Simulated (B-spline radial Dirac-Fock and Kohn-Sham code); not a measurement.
**Electron momentum distribution of Np²⁸⁺: Compton profiles**

System: the Np²⁸⁺ ion, configuration [Kr] 4d10 4f14 5s2 5p3.

The computed values come from a radial B-spline solver: the impulse approximation on configuration-average Dirac-Fock orbitals. pz is in atomic units of momentum; subshell profiles are per electron, for a selection of subshells; open shells are spread over both j values by their weights.

| pz | J total | J 1s1/2 | J 4p1/2 | J 4f5/2 | J 5p3/2 |
| --- | --- | --- | --- | --- | --- |
| 0 | 3.429 | 0.00730 | 0.0704 | 0.0447 | 0.142 |
| 0.3 | 3.419 | 0.00730 | 0.0704 | 0.0447 | 0.142 |
| 0.4 | 3.411 | 0.00730 | 0.0704 | 0.0447 | 0.141 |
| 0.5 | 3.401 | 0.00730 | 0.0704 | 0.0447 | 0.141 |
| 0.6 | 3.388 | 0.00730 | 0.0704 | 0.0447 | 0.141 |
| 0.8 | 3.358 | 0.00730 | 0.0704 | 0.0447 | 0.140 |
| 1 | 3.319 | 0.00730 | 0.0703 | 0.0447 | 0.139 |
| 1.2 | 3.273 | 0.00730 | 0.0702 | 0.0447 | 0.136 |
| 1.4 | 3.220 | 0.00730 | 0.0701 | 0.0447 | 0.133 |
| 1.6 | 3.162 | 0.00730 | 0.0699 | 0.0447 | 0.127 |
| 1.8 | 3.101 | 0.00730 | 0.0696 | 0.0447 | 0.121 |
| 2 | 3.036 | 0.00730 | 0.0692 | 0.0447 | 0.113 |
| 2.5 | 2.869 | 0.00729 | 0.0676 | 0.0447 | 0.0894 |
| 3 | 2.710 | 0.00729 | 0.0652 | 0.0446 | 0.0643 |
| 4 | 2.438 | 0.00727 | 0.0574 | 0.0443 | 0.0278 |
| 5 | 2.206 | 0.00726 | 0.0465 | 0.0432 | 0.0161 |
| 7 | 1.717 | 0.00721 | 0.0239 | 0.0376 | 0.0138 |
| 10 | 1.073 | 0.00711 | 0.00702 | 0.0239 | 0.00359 |
| 15 | 0.5431 | 0.00689 | 0.00490 | 0.00766 | 0.00164 |
| 20 | 0.3103 | 0.00659 | 0.00273 | 0.00214 | 0.000746 |
| 30 | 0.1252 | 0.00583 | 0.000371 | 0.000180 | 0.000119 |
| 40 | 0.06059 | 0.00497 | 0.000286 | 2.04e-05 | 0.000105 |
| 60 | 0.02005 | 0.00334 | 0.000149 | < 1e-6 | 3.34e-05 |
| 100 | 0.004791 | 0.00135 | 2.10e-05 | < 1e-6 | 2.48e-06 |

J(0) = 3.429. The 5s1/2 subshell gives the largest part, 12 %.

Mean momentum ⟨p⟩ by subshell (a.u.): 1s1/2 114, 2s1/2 40.4, 2p1/2 52.4, 2p3/2 41.9, 3s1/2 20.0, 3p1/2 23.8, 3p3/2 20.7, 3d3/2 24.8, 3d5/2 23.9, 4s1/2 10.8, 4p1/2 12.1, 4p3/2 10.9, 4d3/2 12.3, 4d5/2 11.9, 4f5/2 13.1, 4f7/2 12.9, 5s1/2 6.10, 5p1/2 6.64, 5p3/2 6.16.
